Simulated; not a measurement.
Values are calculated unless marked as measured or tabulated.
The rutherfordium ion Rf+, configuration [Hg] 5f14 6p5 6d2 7s2 (not the ground configuration).

Level of theory: Dirac Kohn-Sham, PBEsol, spin-unpolarised, spherical densities, finite nucleus; open shells fill j = l - 1/2 first; Fermi nuclear charge, rms radius 5.95 fm (estimated from 0.836 A^(1/3) + 0.57 fm) (a radial shooting solver on a logarithmic mesh with Libxc functionals).

Energy parts (hartree):
part                        energy
total                  -38702.8997
kinetic                 51333.9148
electron-nucleus      -103551.2320
Hartree                 14110.7689
exchange-correlation     -596.3514

Orbitals (lengths in bohr, moments of r in powers of bohr; <r^-3> diverges for s and p1/2):
\begin{tabular}{lrrrrrr}
orbital & occ. & eigenvalue (hartree) & <r^2> & <r^-3> & <r> & small-component weight \\ \hline
1s1/2 & 2 & -5772.731 & 0.0001815 & - & 0.01125 & 1.71e-01 \\
2s1/2 & 2 & -1132.862 & 0.002614 & - & 0.04626 & 4.13e-02 \\
2p1/2 & 2 & -1099.549 & 0.001736 & - & 0.03663 & 4.17e-02 \\
2p3/2 & 4 & -835.3966 & 0.002888 & 55690 & 0.04864 & 3.32e-02 \\
3s1/2 & 2 & -297.0123 & 0.01706 & - & 0.1214 & 1.44e-02 \\
3p1/2 & 2 & -281.1865 & 0.01507 & - & 0.1130 & 1.44e-02 \\
3p3/2 & 4 & -218.4152 & 0.02106 & 14600 & 0.1344 & 1.19e-02 \\
3d3/2 & 4 & -193.5485 & 0.01555 & 2631 & 0.1151 & 1.18e-02 \\
3d5/2 & 6 & -181.8837 & 0.01710 & 1864 & 0.1211 & 1.12e-02 \\
4s1/2 & 2 & -81.17879 & 0.07731 & - & 0.2613 & 5.48e-03 \\
4p1/2 & 2 & -73.66715 & 0.07574 & - & 0.2576 & 5.40e-03 \\
4p3/2 & 4 & -56.32703 & 0.1008 & 4119 & 0.2978 & 4.42e-03 \\
4d3/2 & 4 & -44.52042 & 0.09715 & 715.4 & 0.2904 & 4.20e-03 \\
4d5/2 & 6 & -41.51964 & 0.1046 & 490.4 & 0.3016 & 3.98e-03 \\
4f5/2 & 6 & -25.96037 & 0.09260 & 129.6 & 0.2827 & 3.63e-03 \\
4f7/2 & 8 & -25.10764 & 0.09596 & 119.0 & 0.2880 & 3.54e-03 \\
5s1/2 & 2 & -19.51195 & 0.3096 & - & 0.5259 & 1.97e-03 \\
5p1/2 & 2 & -16.31545 & 0.3266 & - & 0.5389 & 1.86e-03 \\
5p3/2 & 4 & -11.65896 & 0.4350 & 1097 & 0.6223 & 1.48e-03 \\
5d3/2 & 4 & -6.98980 & 0.5145 & 166.0 & 0.6731 & 1.24e-03 \\
5d5/2 & 6 & -6.30987 & 0.5576 & 111.2 & 0.7007 & 1.16e-03 \\
6s1/2 & 2 & -3.20086 & 1.454 & - & 1.141 & 4.95e-04 \\
6p1/2 & 2 & -2.19878 & 1.763 & - & 1.253 & 4.08e-04 \\
6p3/2 & 3 & -1.43046 & 2.597 & 166.7 & 1.518 & 2.76e-04 \\
5f5/2 & 6 & -1.08020 & 1.021 & 17.66 & 0.9229 & 6.96e-04 \\
5f7/2 & 8 & -0.96955 & 1.090 & 15.71 & 0.9515 & 6.62e-04 \\
7s1/2 & 2 & -0.47736 & 9.871 & - & 2.968 & 6.98e-05 \\
6d3/2 & 2 & -0.40618 & 6.006 & 11.59 & 2.267 & 1.18e-04 \\
6d5/2 & 0 & -0.36113 & 6.893 & 7.120 & 2.427 & 1.01e-04 \\
\end{tabular}

The highest occupied level is 6d3/2 at -11.053 eV. Summed over all electrons, <r^2> = 72.62 bohr^2, which gives a Langevin (diamagnetic) susceptibility term of -57.5 x 10^-6 cm^3/mol. The electron density at the nucleus is 1.716e+07 e/bohr^3. The density falls to 0.001 e/bohr^3 at r = 4.55 bohr.

Cost: the calculation behind this took 0.22 s (wall time) on one thread (processor not recorded).
